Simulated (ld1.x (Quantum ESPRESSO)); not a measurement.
Building the TM semilocal potential for Lr (Z = 103) (PBEsol, scalar-relativistic).

The input file (ld1.x (Quantum ESPRESSO) 7.5):

```
&input
   title='Lr', zed=103., rel=1, dft='PBESOL', iswitch=3,
   config='[Rn] 5f14 6d1 7s2 7p0',
   nld=3, rlderiv=2.85, eminld=-7.0, emaxld=5.0, deld=0.02
 /
 &inputp
   pseudotype=1, tm=.true., lloc=1,
   nlcc=.true., new_core_ps=.true.,
   file_pseudopw='Lr.pp', file_wfcaegen='ae.wfc', file_wfcncgen='nc.wfc'
 /
3
6S  1  0   2.00   0.00  1.35  1.35  0.0
6D  3  2   1.00   0.00  2.60  2.60  0.0
6P  2  1   6.00   0.00  1.90  1.90  0.0
 &test
   configts(1)='6s2 6p6 6d1 7s2 7p0'
 /
```

Command:

```bash
ld1.x < Lr.in > Lr.out
```

Output (shortened: banner, matrices, multipoles, cross overlaps and the repeated all-electron block are left out):

```
Program LD1 v.7.5
     --------------------------- All-electron run ----------------------------

     Lr
     scalar relativistic calculation

     atomic number is103.00
     dft =PBESOL   lsd =0 sic =0 latt =0  beta=0.20 tr2=1.0E-14
     Exchange-correlation= PBESOL
                           (   1   4  10   8   0   0   0)
     mesh =1301 r(mesh) = 101.01520 a.u. xmin = -7.00 dx = 0.01250
     1 Ry =  13.60569312 eV, c = 137.03599908

     n l     nl                  e(Ry)          e(Ha)          e(eV)
     1 0     1S 1( 2.00)    -11341.0146     -5670.5073   -154302.3637
     2 0     2S 1( 2.00)     -2218.9761     -1109.4881    -30190.7079
     2 1     2P 1( 6.00)     -1751.0013      -875.5006    -23823.5858
     3 0     3S 1( 2.00)      -579.5142      -289.7571     -7884.6929
     3 1     3P 1( 6.00)      -453.0427      -226.5213     -6163.9594
     4 0     4S 1( 2.00)      -156.9083       -78.4542     -2134.8467
     4 1     4P 1( 6.00)      -115.8904       -57.9452     -1576.7697
     3 2     3D 1(10.00)      -363.5556      -181.7778     -4946.4263
     5 0     5S 1( 2.00)       -36.7266       -18.3633      -499.6906
     5 1     5P 1( 6.00)       -23.4564       -11.7282      -319.1406
     4 2     4D 1(10.00)       -81.7911       -40.8955     -1112.8241
     6 0     6S 1( 2.00)        -5.2226        -2.6113       -71.0569
     5 2     5D 1(10.00)       -11.6031        -5.8016      -157.8683
     4 3     4F 1(14.00)       -47.9700       -23.9850      -652.6655
     6 1     6P 1( 6.00)        -2.1907        -1.0954       -29.8066
     5 3     5F 1(14.00)        -0.8574        -0.4287       -11.6659
     6 2     6D 1( 1.00)        -0.0965        -0.0483        -1.3130
     7 0     7S 1( 2.00)        -0.3833        -0.1916        -5.2144
     7 1     7P 1( 0.00)        -0.0786        -0.0393        -1.0699

     final scf error:  3.4E-15 reached in  31 iterations

     Etot =  -75081.224564 Ry,  -37540.612282 Ha,-1021532.100715 eV

     Ekin =   94067.533935 Ry,   47033.766968 Ha, 1279853.999557 eV
     Encl = -195441.957511 Ry,  -97720.978755 Ha,-2659123.297248 eV
     Eh   =   27441.774013 Ry,   13720.887006 Ha,  373364.355968 eV
     Exc  =   -1148.575001 Ry,    -574.287500 Ha,  -15627.158991 eV

     normalization and overlap integrals

     s(1S/1S) =  1.000000  <r> =   0.0114  <r2> =    0.0002  r(max) =   0.0064
     s(2S/2S) =  1.000000  <r> =   0.0478  <r2> =    0.0027  r(max) =   0.0399
     s(2P/2P) =  1.000000  <r> =   0.0463  <r2> =    0.0026  r(max) =   0.0356
     s(3S/3S) =  1.000000  <r> =   0.1238  <r2> =    0.0176  r(max) =   0.1139
     s(3P/3P) =  1.000000  <r> =   0.1312  <r2> =    0.0200  r(max) =   0.1213
     s(4S/4S) =  1.000000  <r> =   0.2654  <r2> =    0.0795  r(max) =   0.2535
     s(4P/4P) =  1.000000  <r> =   0.2918  <r2> =    0.0966  r(max) =   0.2767
     s(3D/3D) =  1.000000  <r> =   0.1202  <r2> =    0.0169  r(max) =   0.0993
     s(5S/5S) =  1.000000  <r> =   0.5341  <r2> =    0.3190  r(max) =   0.5106
     s(5P/5P) =  1.000000  <r> =   0.6103  <r2> =    0.4181  r(max) =   0.5786
     s(4D/4D) =  1.000000  <r> =   0.3013  <r2> =    0.1043  r(max) =   0.2802
     s(6S/6S) =  1.000000  <r> =   1.1702  <r2> =    1.5314  r(max) =   1.0674
     s(5D/5D) =  1.000000  <r> =   0.7020  <r2> =    0.5596  r(max) =   0.6394
     s(4F/4F) =  1.000000  <r> =   0.2898  <r2> =    0.0973  r(max) =   0.2382
     s(6P/6P) =  1.000000  <r> =   1.5104  <r2> =    2.5792  r(max) =   1.3202
     s(5F/5F) =  1.000000  <r> =   0.9937  <r2> =    1.2093  r(max) =   0.7617
     s(6D/6D) =  1.000000  <r> =   3.2958  <r2> =   13.8372  r(max) =   2.1229
     s(7S/7S) =  1.000000  <r> =   3.4583  <r2> =   13.6109  r(max) =   2.9016
     s(7P/7P) =  1.000000  <r> =   5.7772  <r2> =   39.1125  r(max) =   4.4941

     ------------------------ End of All-electron run ------------------------

     --------------------- Generating NC pseudopotential ---------------------

      Generating local pot.: lloc=1, matching radius rcloc =   1.9000

      Computing core charge for nlcc:

       r > 1.12 : true rho core
      Core charge pseudized with two Bessel functions
      Integrated core pseudo-charge :  35.28

      Wfc   6S  rcut= 1.337  Using Troullier-Martins method

      Wfc   6D  rcut= 2.625  Using Troullier-Martins method

     ------------------- End of pseudopotential generation -------------------

     Computing logarithmic derivative in   2.84778

       Warning: n=3, l=1 expected 1 nodes, found 0
       Setting wfc to zero for this iteration
       (This warning will only be printed once per wavefunction)

     Computing logarithmic derivative in   2.84778
     Computing the partial wave expansion
     R is outside the sphere for l=    0 j= 0.00
       no projector for channel:   1
     R is outside the sphere for l=    2 j= 0.00

     ---------------------- Testing the pseudopotential ----------------------

     Lr
     scalar relativistic calculation

     atomic number is103.00   valence charge is 11.00
     dft =PBESOL   lsd =0 sic =0 latt =0  beta=0.20 tr2=1.0E-14
     mesh =1301 r(mesh) = 101.01520 xmin = -7.00 dx = 0.01250

     n l     nl             e AE (Ry)        e PS (Ry)    De AE-PS (Ry)
     1 0     6S   1( 2.00)       -5.22259       -5.22264        0.00005
     2 1     6P   1( 6.00)       -2.19074       -2.19075        0.00001
     3 2     6D   1( 1.00)       -0.09651       -0.09651       -0.00000
     2 0     7S   1( 2.00)       -0.38325       -0.39158        0.00833  !
     3 1     7P   1( 0.00)       -0.07863       -0.07863        0.00000

     eps = 6.6E-15  iter = 23

     Etot =  -75081.224564 Ry,  -37540.612282 Ha,-1021532.100715 eV
     Etotps =  -176.500146 Ry,     -88.250073 Ha,   -2401.406824 eV

     Ekin =      22.520875 Ry,      11.260437 Ha,     306.412113 eV
     Encl =    -144.052084 Ry,     -72.026042 Ha,   -1959.928453 eV
     Ehrt =      59.234480 Ry,      29.617240 Ha,     805.926155 eV
     Ecxc =    -110.534948 Ry,     -55.267474 Ha,   -1503.904584 eV
     (Ecc =     -94.104122 Ry,     -47.052061 Ha,   -1280.351810 eV)
     Epseu=      -3.668468 Ry,      -1.834234 Ha,     -49.912055 eV

     ---------------------- End of pseudopotential test ----------------------
```

ld1.x takes every shell without a wave as core, so the model core holds the 7s electrons as well and exchange and correlation see them twice. This cancels in the reference configuration, but the file is broken for other ones, and its errors say nothing about a proper core correction.

Generation and configuration tests took about 2 s on one core of a shared server CPU.

Transferability test of the new file with ld1.x, input:

```
&input
   title='Lr', zed=103., rel=1, dft='PBESOL', iswitch=2,
   config='[Rn] 5f14 6d1 7s2 7p0'
 /
 &test
   file_pseudo='Lr.pp', nconf=8,
   configts(1)='6s2 6p6 6d1 7s2 7p0',
   configts(2)='6s2 6p6 6d1 7s1 7p0',
   configts(3)='6s2 6p6 6d1 7s0 7p0',
   configts(4)='6s2 6p6 6d0 7s0 7p0',
   configts(5)='6s2 6p6 6d1 7s1 7p1',
   configts(6)='6s2 6p6 6d1 7s0 7p1',
   configts(7)='6s2 6p6 6d1.5 7s1.5 7p0',
   configts(8)='6s2 6p6 6d2 7s1 7p0'
 /
```

```bash
ld1.x < Lr.test.in > Lr.test.out
```

Pseudopotential blocks of its output, shortened (energy terms left out; the distinct warnings before each block abridged to one line each):

```
     Warning: n=3, l=1 expected 1 nodes, found 0
     ---------------------- Testing the pseudopotential ----------------------

     n l     nl             e AE (Ry)        e PS (Ry)    De AE-PS (Ry)
     1 0     6S   1( 2.00)       -5.22259       -5.22264        0.00005
     2 1     6P   1( 6.00)       -2.19074       -2.19075        0.00001
     3 2     6D   1( 1.00)       -0.09651       -0.09651       -0.00000
     2 0     7S   1( 2.00)       -0.38325       -0.39158        0.00833  !
     3 1     7P   1( 0.00)       -0.07863       -0.07863        0.00000

     eps = 5.6E-15  iter = 15

     Etot =  -75081.224564 Ry,  -37540.612282 Ha,-1021532.100715 eV
     Etotps =  -176.500149 Ry,     -88.250074 Ha,   -2401.406859 eV

     ---------------------- End of pseudopotential test ----------------------

          ---------------------- Testing the pseudopotential ----------------------

     n l     nl             e AE (Ry)        e PS (Ry)    De AE-PS (Ry)
     1 0     6S   1( 2.00)       -5.72891       -5.75094        0.02203  !
     2 1     6P   1( 6.00)       -2.69637       -2.71506        0.01869  !
     3 2     6D   1( 1.00)       -0.54266       -0.56253        0.01988  !
     2 0     7S   1( 1.00)       -0.80760       -0.84115        0.03355  !
     3 1     7P   1( 0.00)       -0.41400       -0.41400        0.00000

     eps = 1.5E-15  iter = 23

     Etot =  -75080.635095 Ry,  -37540.317548 Ha,-1021524.080586 eV
     Etotps =  -175.890452 Ry,     -87.945226 Ha,   -2393.111510 eV
     dEtot_ae =       0.589469 Ry
     dEtot_ps =       0.609697 Ry,   Delta E=      -0.020228 Ry

     ---------------------- End of pseudopotential test ----------------------

          ---------------------- Testing the pseudopotential ----------------------

     n l     nl             e AE (Ry)        e PS (Ry)    De AE-PS (Ry)
     1 0     6S   1( 2.00)       -6.32815       -6.37848        0.05032  !
     2 1     6P   1( 6.00)       -3.29115       -3.33322        0.04206  !
     3 2     6D   1( 1.00)       -1.06470       -1.11071        0.04602  !
     2 0     7S   1( 0.00)       -1.28144       -1.35136        0.06992  !
     3 1     7P   1( 0.00)       -0.80134       -0.24040       -0.56094  !

     eps = 2.3E-15  iter = 14

     Etot =  -75079.594681 Ry,  -37539.797340 Ha,-1021509.925023 eV
     Etotps =  -174.798099 Ry,     -87.399049 Ha,   -2378.249287 eV
     dEtot_ae =       1.629883 Ry
     dEtot_ps =       1.702050 Ry,   Delta E=      -0.072167 Ry

     ---------------------- End of pseudopotential test ----------------------

          ---------------------- Testing the pseudopotential ----------------------

     n l     nl             e AE (Ry)        e PS (Ry)    De AE-PS (Ry)
     1 0     6S   1( 2.00)       -7.13565       -7.21712        0.08148  !
     2 1     6P   1( 6.00)       -4.07690       -4.14365        0.06675  !
     3 2     6D   1( 0.00)       -1.73661       -1.80275        0.06614  !
     2 0     7S   1( 0.00)       -1.86629       -1.96521        0.09893  !
     3 1     7P   1( 0.00)       -1.27238       -0.38171       -0.89066  !

     eps = 5.2E-15  iter =  9

     Etot =  -75078.201467 Ry,  -37539.100734 Ha,-1021490.969388 eV
     Etotps =  -173.349035 Ry,     -86.674517 Ha,   -2358.533767 eV
     dEtot_ae =       3.023097 Ry
     dEtot_ps =       3.151114 Ry,   Delta E=      -0.128017 Ry

     ---------------------- End of pseudopotential test ----------------------

          BEWARE! Errors in PS-KS equations
     Warning: n=2, l=0 expected 1 nodes, found 0
     Warning: n=3, l=2 expected 0 nodes, found 1
     ---------------------- Testing the pseudopotential ----------------------

     n l     nl             e AE (Ry)        e PS (Ry)    De AE-PS (Ry)
     1 0     6S   1( 2.00)       -5.35989       -6.37848        1.01859  !
     2 1     6P   1( 6.00)       -2.32645       -3.33322        1.00677  !
     3 2     6D   1( 1.00)       -0.19255       -1.11071        0.91816  !
     2 0     7S   1( 1.00)       -0.46629       -0.02768       -0.43861  !
     3 1     7P   1( 1.00)       -0.13681       -0.04104       -0.09577  !

     eps = 3.4E-15  iter = 41

     Etot =  -75080.907468 Ry,  -37540.453734 Ha,-1021527.786412 eV
     Etotps =  -174.866821 Ry,     -87.433411 Ha,   -2379.184306 eV
     dEtot_ae =       0.317095 Ry
     dEtot_ps =       1.633328 Ry,   Delta E=      -1.316232 Ry

     ---------------------- End of pseudopotential test ----------------------

          BEWARE! Errors in PS-KS equations
     ---------------------- Testing the pseudopotential ----------------------

     n l     nl             e AE (Ry)        e PS (Ry)    De AE-PS (Ry)
     1 0     6S   1( 2.00)       -5.86921       -6.37848        0.50927  !
     2 1     6P   1( 6.00)       -2.83335       -3.33322        0.49987  !
     3 2     6D   1( 1.00)       -0.64246       -1.11071        0.46825  !
     2 0     7S   1( 0.00)       -0.88839       -0.55740       -0.33099  !
     3 1     7P   1( 1.00)       -0.48391       -0.04355       -0.44036  !

     eps = 9.7E-15  iter = 29

     Etot =  -75080.236223 Ry,  -37540.118112 Ha,-1021518.653655 eV
     Etotps =  -174.841650 Ry,     -87.420825 Ha,   -2378.841840 eV
     dEtot_ae =       0.988341 Ry
     dEtot_ps =       1.658498 Ry,   Delta E=      -0.670158 Ry

     ---------------------- End of pseudopotential test ----------------------

          ---------------------- Testing the pseudopotential ----------------------

     n l     nl             e AE (Ry)        e PS (Ry)    De AE-PS (Ry)
     1 0     6S   1( 2.00)       -5.20748       -5.20790        0.00043
     2 1     6P   1( 6.00)       -2.17794       -2.17813        0.00018
     3 2     6D   1( 1.50)       -0.09364       -0.09458        0.00093
     2 0     7S   1( 1.50)       -0.38183       -0.39176        0.00993  !
     3 1     7P   1( 0.00)       -0.08206       -0.08206        0.00000

     eps = 3.3E-15  iter = 15

     Etot =  -75081.081031 Ry,  -37540.540516 Ha,-1021530.147853 eV
     Etotps =  -176.352065 Ry,     -88.176033 Ha,   -2399.392085 eV
     dEtot_ae =       0.143533 Ry
     dEtot_ps =       0.148083 Ry,   Delta E=      -0.004550 Ry

     ---------------------- End of pseudopotential test ----------------------

          ---------------------- Testing the pseudopotential ----------------------

     n l     nl             e AE (Ry)        e PS (Ry)    De AE-PS (Ry)
     1 0     6S   1( 2.00)       -5.19605       -5.19646        0.00041
     2 1     6P   1( 6.00)       -2.16864       -2.16857       -0.00008
     3 2     6D   1( 2.00)       -0.09291       -0.09445        0.00155
     2 0     7S   1( 1.00)       -0.38205       -0.39337        0.01133  !
     3 1     7P   1( 0.00)       -0.08647       -0.08647        0.00000

     eps = 1.5E-15  iter = 20

     Etot =  -75080.936894 Ry,  -37540.468447 Ha,-1021528.186763 eV
     Etotps =  -176.203025 Ry,     -88.101513 Ha,   -2397.364292 eV
     dEtot_ae =       0.287670 Ry
     dEtot_ps =       0.297123 Ry,   Delta E=      -0.009453 Ry

     ---------------------- End of pseudopotential test ----------------------
```
